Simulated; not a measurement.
Results of a calculation; reference values are marked as such.
The tantalum ion Ta4+, 69 electrons, occupied as [Xe] 4f14 6s1 (not the ground configuration). Code: a radial shooting solver on a logarithmic mesh with Libxc functionals. Model: scalar-relativistic Kohn-Sham, revPBE, spin-polarised, spherical densities, finite nucleus; open shells are filled with parallel spins first (spin-orbit coupling, left out, can overturn this in heavy ions); Fermi nuclear charge, rms radius 5.3507 fm.

Unscreened Slater integrals over Kohn-Sham orbitals (cm^-1). They are taken over the spin-up orbitals.

| integral | value |
|---|---|
| F0(6s,6s) | 79077 |
| F0(6s,4f) | 103070 |
| G3(6s,4f) | 4306.4 |
| F0(6s,5p) | 95804 |
| G1(6s,5p) | 9160.2 |
| F0(6s,5s) | 97757 |
| G0(6s,5s) | 5278.7 |
| F0(4f,4f) | 320330 |
| F2(4f,4f) | 153630 |
| F4(4f,4f) | 96662 |
| F6(4f,4f) | 69618 |
| F0(4f,5p) | 191230 |
| F2(4f,5p) | 62512 |
| G2(4f,5p) | 28807 |
| G4(4f,5p) | 23015 |
| F0(4f,5s) | 214400 |
| G3(4f,5s) | 35327 |
| F0(5p,5p) | 157430 |
| F2(5p,5p) | 85300 |
| F0(5p,5s) | 167880 |
| G1(5p,5s) | 112440 |
| F0(5s,5s) | 181470 |

The calculation behind this took 0.56 s (wall time) on one thread (processor not recorded).
